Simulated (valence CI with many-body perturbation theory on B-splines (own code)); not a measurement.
**E1 transitions of Fr IV**

Level of theory: configuration interaction combined with many-body perturbation theory (CI+MBPT): six valence electrons over a frozen Dirac-Fock core [Xe] 4f14 5d10, a basis of 9 s, 9 p, 8 d, 6 f, 3 g, 1 h functions for each j, with the one-electron correlation potential Σ1 (screened to all orders), the two-electron term Σ2, the three-electron term Σ3, Breit, model QED; selected single and double excitations, second order for the rest, scaled by the run's own slope (own B-spline code, finite nucleus).

No measured spectrum was set against this ion. As an estimate, levels hold to about 250 cm⁻¹ or 0.2 % of their energy and the worst to 1 %, as in measured heavy ions of charge 2 to 7. Among the levels kept, up to 820 cm⁻¹ of a level comes from second order outside the variational space, and about a tenth of that is noise between levels of different J, which matters for small intervals.

Lines 101 to 138 of 138 in falling wavelength, among levels below 173799 cm⁻¹, chosen from the strongest by gf and those to the six lowest levels. Wavelengths and rates use the calculated energies, so an error of 300 cm⁻¹ moves a line at 102.3 nm by 0.31 % and its rate by three times that or more. Electric multipoles are in the length gauge, E1 and E2 with the static RPA response of the core. Weak lines are less certain than strong ones. Lines between different terms over intervals too small for the method are left out, as are lines whose strength nearly cancels. The highest levels of a list are the least certain.

Levels are named by their leading jj configuration (3d3/2^4 stands for four electrons in 3d with j = 3/2), which in mixed levels can hold well under half, so a name can repeat and another be missing. Letters in brackets count levels of one name in rising energy.

| λ vac (nm) | Upper | Lower | A (s⁻¹) | S (a.u.) with core polarisation | S without |
| --- | --- | --- | --- | --- | --- |
| 102.3 | (6s^2 6p1/2^2 6p3/2 7s) J=2 | (6s^2 6p1/2 6p3/2^3) J=1 | 3.31e+06 | 8.75e-03 | 8.82e-03 |
| 102.0 | (6s^2 6p1/2^2 6p3/2 7s) J=1 | (6s^2 6p1/2 6p3/2^3) J=1 | 1.58e+07 | 2.48e-02 | 2.70e-02 |
| 101.8 | (6s^2 6p1/2^2 6p3/2 6d5/2) J=3 | (6s^2 6p1/2 6p3/2^3) J=2 | 3.17e+06 | 1.16e-02 | 1.28e-02 |
| 97.39 | (6s^2 6p1/2^2 6p3/2 6d5/2) J=1 | (6s^2 6p1/2 6p3/2^3) J=2 | 2.97e+06 | 4.07e-03 | 1.05e-02 |
| 95.80 | (6s 6p1/2^2 6p3/2^3) J=2 | (6s^2 6p1/2 6p3/2^3) J=2 | 1.92e+07 | 4.18e-02 | 9.35e-02 |
| 91.61 | (6s^2 6p1/2^2 6p3/2 6d5/2) J=1 | (6s^2 6p1/2 6p3/2^3) J=1 | 5.12e+05 | 5.83e-04 | 3.04e-03 |
| 90.20 | (6s 6p1/2^2 6p3/2^3) J=2 | (6s^2 6p1/2 6p3/2^3) J=1 | 4.63e+06 | 8.38e-03 | 3.75e-02 |
| 89.58 | (6s^2 6p1/2 6p3/2^2 6d3/2) J=1 [a] | (6s^2 6p1/2 6p3/2^3) J=2 | 5.25e+07 | 5.59e-02 | 1.01e-01 |
| 85.58 | (6s^2 6p1/2^2 6p3/2 6d3/2) J=1 | (6s^2 6p1/2^2 6p3/2^2) J=0 | 2.58e+07 | 2.40e-02 | 2.65e-02 |
| 84.67 | (6s^2 6p1/2 6p3/2^2 6d3/2) J=1 [a] | (6s^2 6p1/2 6p3/2^3) J=1 | 7.17e+06 | 6.45e-03 | 1.62e-02 |
| 84.39 | (6s^2 6p1/2 6p3/2^2 6d3/2) J=2 | (6s^2 6p1/2 6p3/2^3) J=2 | 5.55e+06 | 8.22e-03 | 8.50e-03 |
| 83.16 | (6s^2 6p1/2 6p3/2^2 6d5/2) J=3 | (6s^2 6p1/2 6p3/2^3) J=2 | 4.02e+07 | 7.99e-02 | 9.08e-02 |
| 83.07 | (6s^2 6p1/2 6p3/2^2 6d3/2) J=1 [b] | (6s^2 6p1/2 6p3/2^3) J=2 | 3.35e+08 | 2.84e-01 | 3.38e-01 |
| 81.66 | (6s^2 6p1/2 6p3/2^2 6d3/2) J=3 | (6s^2 6p1/2 6p3/2^3) J=2 | 7.37e+06 | 1.39e-02 | 1.68e-02 |
| 80.29 | (6s^2 6p1/2 6p3/2^2 6d3/2) J=0 | (6s^2 6p1/2 6p3/2^3) J=1 | 2.99e+08 | 7.63e-02 | 7.87e-02 |
| 79.23 | (6s^2 6p1/2 6p3/2^2 6d5/2) J=1 | (6s^2 6p1/2 6p3/2^3) J=2 | 7.42e+08 | 5.47e-01 | 5.29e-01 |
| 78.83 | (6s^2 6p1/2 6p3/2^2 6d3/2) J=1 [b] | (6s^2 6p1/2 6p3/2^3) J=1 | 1.08e+07 | 7.86e-03 | 5.65e-03 |
| 78.74 | (6s^2 6p1/2^2 6p3/2 6d3/2) J=2 | (6s^2 6p1/2^2 6p3/2^2) J=2 | 1.40e+08 | 1.68e-01 | 1.86e-01 |
| 77.51 | (6s^2 6p1/2^2 6p3/2 6d3/2) J=1 | (6s^2 6p1/2^2 6p3/2^2) J=2 | 6.10e+08 | 4.20e-01 | 4.40e-01 |
| 77.37 | (6s^2 6p1/2^2 6p3/2 6d3/2) J=3 | (6s^2 6p1/2^2 6p3/2^2) J=2 | 2.60e+08 | 4.16e-01 | 4.75e-01 |
| 75.81 | (6s^2 6p1/2^2 6p3/2 6d5/2) J=2 | (6s^2 6p1/2^2 6p3/2^2) J=2 | 1.52e+09 | 1.63e+00 | 1.69e+00 |
| 75.36 | (6s^2 6p1/2 6p3/2^2 6d5/2) J=1 | (6s^2 6p1/2 6p3/2^3) J=1 | 2.56e+08 | 1.62e-01 | 1.94e-01 |
| 74.95 | (6s^2 6p1/2 6p3/2^2 6d5/2) J=0 | (6s^2 6p1/2 6p3/2^3) J=1 | 1.07e+09 | 2.22e-01 | 2.11e-01 |
| 72.91 | (6s^2 6p1/2^2 6p3/2 6d5/2) J=1 | (6s^2 6p1/2^2 6p3/2^2) J=0 | 4.43e+09 | 2.54e+00 | 2.74e+00 |
| 72.52 | (6s^2 6p1/2^2 6p3/2 7s) J=2 | (6s^2 6p1/2^2 6p3/2^2) J=2 | 1.05e+09 | 9.93e-01 | 9.07e-01 |
| 72.34 | (6s^2 6p1/2^2 6p3/2 7s) J=1 | (6s^2 6p1/2^2 6p3/2^2) J=2 | 1.40e+09 | 7.85e-01 | 6.71e-01 |
| 69.04 | (6s^2 6p1/2^2 6p3/2 6d5/2) J=3 | (6s^2 6p1/2^2 6p3/2^2) J=2 | 7.24e+09 | 8.23e+00 | 9.60e+00 |
| 68.45 | (6s^2 6p1/2 6p3/2^2 6d3/2) J=1 [a] | (6s^2 6p1/2^2 6p3/2^2) J=0 | 1.09e+09 | 5.16e-01 | 6.69e-01 |
| 66.98 | (6s^2 6p1/2^2 6p3/2 6d5/2) J=1 | (6s^2 6p1/2^2 6p3/2^2) J=2 | 3.70e+09 | 1.65e+00 | 1.80e+00 |
| 66.22 | (6s 6p1/2^2 6p3/2^3) J=2 | (6s^2 6p1/2^2 6p3/2^2) J=2 | 2.33e+09 | 1.67e+00 | 2.19e+00 |
| 64.58 | (6s^2 6p1/2 6p3/2^2 6d3/2) J=1 [b] | (6s^2 6p1/2^2 6p3/2^2) J=0 | 8.61e+08 | 3.43e-01 | 4.47e-01 |
| 63.19 | (6s^2 6p1/2 6p3/2^2 6d3/2) J=1 [a] | (6s^2 6p1/2^2 6p3/2^2) J=2 | 3.24e+07 | 1.21e-02 | 3.47e-02 |
| 62.23 | (6s^2 6p1/2 6p3/2^2 6d5/2) J=1 | (6s^2 6p1/2^2 6p3/2^2) J=0 | 6.77e+08 | 2.42e-01 | 2.63e-01 |
| 60.56 | (6s^2 6p1/2 6p3/2^2 6d3/2) J=2 | (6s^2 6p1/2^2 6p3/2^2) J=2 | 5.93e+08 | 3.25e-01 | 4.03e-01 |
| 59.92 | (6s^2 6p1/2 6p3/2^2 6d5/2) J=3 | (6s^2 6p1/2^2 6p3/2^2) J=2 | 8.40e+08 | 6.25e-01 | 7.34e-01 |
| 59.88 | (6s^2 6p1/2 6p3/2^2 6d3/2) J=1 [b] | (6s^2 6p1/2^2 6p3/2^2) J=2 | 1.59e+08 | 5.07e-02 | 8.66e-02 |
| 59.14 | (6s^2 6p1/2 6p3/2^2 6d3/2) J=3 | (6s^2 6p1/2^2 6p3/2^2) J=2 | 1.16e+07 | 8.26e-03 | 1.04e-02 |
| 57.86 | (6s^2 6p1/2 6p3/2^2 6d5/2) J=1 | (6s^2 6p1/2^2 6p3/2^2) J=2 | 1.00e+08 | 2.87e-02 | 4.16e-02 |

The calculation behind this took 31 min on one thread of Intel Xeon at 2.3 GHz. The host was shared with other jobs, which can slow a run.
